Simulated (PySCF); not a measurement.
Positional isomers: azulene hydroxy+boryl. All species are isolated molecules in the gas phase. One relaxed conformer stands for each flexible species; it need not be the lowest. Strings in code marks are SMILES.

The numbers are results of ωB97X-D3(BJ)/def2-TZVP // PBE0-D3(BJ)/def2-SVP (PySCF), not measurements. All candidates: neutral, multiplicity 1. Excitations are Tamm–Dancoff values on a coarser integration grid. The basis has no diffuse functions, so Rydberg states are missing or too high.

| Quantity | Result |
|---|---|
| HOMO | -7.37 eV |
| brightest of the four lowest singlets (TDA) | 5.11 eV |
| T1 excitation (TDA) | 1.83 eV |

Which member has these values?
A) `Bc1ccc2cc(O)cc-2cc1`
B) `Bc1cc(O)cc2cccc-2c1`
C) `Bc1cccc2cc(O)cc-2c1`
D) `Bc1c(O)cccc2cccc1-2`

D, `Bc1c(O)cccc2cccc1-2`. The others give `Bc1ccc2cc(O)cc-2cc1`: -7.97 eV, 5.41 eV, 1.97 eV; `Bc1cccc2cc(O)cc-2c1`: -8.01 eV, 5.19 eV, 2.24 eV; `Bc1cc(O)cc2cccc-2c1`: -7.58 eV, 5.31 eV, 1.74 eV
